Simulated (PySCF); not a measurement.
Isomers of C3H11B2N, from PBE0-D3(BJ)/def2-SVP geometry optimisation, gas phase in PySCF. One conformer each, no zero-point energy, no frequencies.

Question: Which is lowest in electronic energy at this level?
A. `[BH2:1][N:2]([BH2:3])[CH:4]([CH3:5])[CH3:6]` with B1–N2–C4–C5 118°: A = 4728, B = 2622, C = 2588 MHz, dipole 1.76 D
B. `[CH3:1][BH:2][NH:3][B:4]([CH3:5])[CH3:6]` with C1–B2–N3–B4 -179°: A = 6608, B = 1728, C = 1405 MHz, dipole 1.02 D
C. `[BH2:1][CH2:2][BH:3][N:4]([CH3:5])[CH3:6]` with H–B1–C2–B3 -81° and 94°, B1–C2–B3–N4 -83°: A = 6257, B = 2187, C = 1912 MHz, dipole 2.32 D
D. `[BH2:1][NH:2][BH:3][CH2:4][CH2:5][CH3:6]` with B1–N2–B3–C4 178°, N2–B3–C4–C5 152°, B3–C4–C5–C6 176°: A = 17711, B = 1171, C = 1132 MHz, dipole 1.66 D
E. `[BH2:1][NH:2][BH:3][CH:4]([CH3:5])[CH3:6]` with B1–N2–B3–C4 179°, N2–B3–C4–C5 125°: A = 7076, B = 1721, C = 1525 MHz, dipole 1.62 D
F. `[CH3:1][BH:2][CH2:3][BH:4][NH:5][CH3:6]` with C1–B2–C3–B4 -85°, B2–C3–B4–N5 -92°, C3–B4–N5–C6 179°: A = 7742, B = 1490, C = 1390 MHz, dipole 1.71 D

Answer: B. That is `CBNB(C)C`, 24.8 kcal/mol below the next.

```tsv
SMILES	mapped SMILES	E (Eh)	relative (kcal/mol)	relative (kJ/mol)	dipole (D)
CBNB(C)C	[CH3:1][BH:2][NH:3][B:4]([CH3:5])[CH3:6]	-225.05540	0.0	0.0	1.02
BNBCCC	[BH2:1][NH:2][BH:3][CH2:4][CH2:5][CH3:6]	-225.01589	24.8	103.7	1.66
BNBC(C)C	[BH2:1][NH:2][BH:3][CH:4]([CH3:5])[CH3:6]	-225.01395	26.0	108.8	1.62
CBCBNC	[CH3:1][BH:2][CH2:3][BH:4][NH:5][CH3:6]	-224.99516	37.8	158.2	1.71
BN(B)C(C)C	[BH2:1][N:2]([BH2:3])[CH:4]([CH3:5])[CH3:6]	-224.99229	39.6	165.7	1.76
BCBN(C)C	[BH2:1][CH2:2][BH:3][N:4]([CH3:5])[CH3:6]	-224.96692	55.5	232.3	2.32
```

As drawn, the lowest has an N–H bond, which the highest lacks.

Run times: 6 timed runs behind this (PBE0-D3(BJ)/def2-SVP geometry optimisation; inputs of 17 atoms) needed 33 s to 2.2 min of wall time each (median 42 s), on one thread of Arm Neoverse V1 or Arm Neoverse V2 (where recorded). Some hosts were shared with other jobs.
